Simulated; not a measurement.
**Ligand exchange: C2H11NSi3 + C2H6MgO → C2H10OSi3 + C2H7MgN**

Species: C2H11NSi3 `C=C[Si](N)([SiH3])[SiH3]`, singlet; C2H6MgO `C[CH2][Mg][OH]`, singlet; C2H10OSi3 `C=C[Si](O)([SiH3])[SiH3]`, singlet; C2H7MgN `C[CH2][Mg][NH2]`, singlet. The partners trade NH2 for OH: Si–NH2 and Mg–OH bonds give way to Si–OH and Mg–NH2.

Shapes, held fixed at every level: PBE0-D4/def2-TZVP. Flexible molecules stand in one conformer, not always the lowest. Programs: an electronic-structure code. Electronic energies: no zero-point or thermal term.

| level | kind | ΔE (kJ/mol) | less CCSD(T)/def2-TZVPP |
| --- | --- | --- | --- |
| HF/def2-SVP | Hartree–Fock | +40.9 | +14.8 |
| r2SCAN-D4/def2-TZVPP | meta-GGA | +27.7 | +1.6 |
| BHLYP-D4/def2-TZVPP | global hybrid | +30.6 | +4.5 |
| PBE0-D4/def2-TZVPP | global hybrid | +29.5 | +3.4 |
| r2SCAN0-D4/def2-TZVPP | global hybrid | +29.5 | +3.4 |
| wB97M-V/def2-TZVPP | range-separated hybrid | +29.0 | +2.9 |
| B2PLYP/def2-TZVPP | double hybrid | +27.3 | +1.2 |
| CCSD(T)/def2-TZVPP | coupled cluster or CI | +26.1 | 0.0 |

The highest level, CCSD(T)/def2-TZVPP, gives ΔE = +26.1 kJ/mol; the levels span +26.1 to +40.9. The column of differences is taken from that level and isn't an error. No measured value is set beside it here. Outer-core shells of Mg are correlated in most correlated rows, in sets that cover them unevenly.

Time and hardware: 35 timed runs behind this (inputs of 10 to 17 atoms) needed 1.7 s to 2.3 min of wall time each (median 3.3 s), on 2 to 4 threads of Arm Neoverse V1 or Arm Neoverse V2 (where recorded), plus one NVIDIA H100 GPU for 17 of the runs. Some hosts and some GPUs were shared with other jobs. The program was a development build.
